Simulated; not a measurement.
Consider the redistribution: `C[CH](C)[Zn][F]` + `C[O][Ge][F]` → `C[O][Zn][F]` + `C[CH](C)[Ge][F]`.

Program: an electronic-structure code. Geometries: PBE0-D4/def2-TZVP. ΔE: electronic, gas phase. CCSD(T)/CBS adds triple-zeta CCSD(T) − MP2 to the extrapolated MP2 energy (def2 sets, frozen cores). Functionals use def2-TZVPP. For Ge outer-core shells are correlated without core-valence functions, which leaves a few kJ/mol of doubt a bond. Scalar relativity is left out up to krypton. One conformer a species, not always the lowest.

```csv
species,revPBE-D4 energy (Eh)
`C[CH](C)[Zn][F]`,-1997.72587
`C[O][Ge][F]`,-2291.91736
`C[O][Zn][F]`,-1994.31768
`C[CH](C)[Ge][F]`,-2295.28853
```

**Question.** Work out ΔE.

**Answer.** ΔE = (-1994.31768) + (-2295.28853) − (-1997.72587) − (-2291.91736) = 0.03702 Eh = +1.01 eV. CCSD(T)/CBS gives +0.87 eV.

Largest T1 diagnostic among the species: 0.017.

At CCSD(T), def2-SVP lies +0.05 eV from the extrapolated value and def2-TZVPP +0.03 eV. From BLYP to BHLYP (50 % exact exchange), in def2-TZVPP and without D4, ΔE moves by −0.15 eV.

Wall times of runs on species here (7 to 12 atoms): revPBE-D4/def2-TZVPP single point (4 runs), 1.8 to 23 s each; PBE0-D4/def2-TZVP vibrational analysis (3 runs), 89 s to 3.3 min each. They ran on 2 to 8 threads of Arm Neoverse V1 or Intel Xeon Platinum 8488C (where recorded). Some hosts were shared, and the program was a development build.
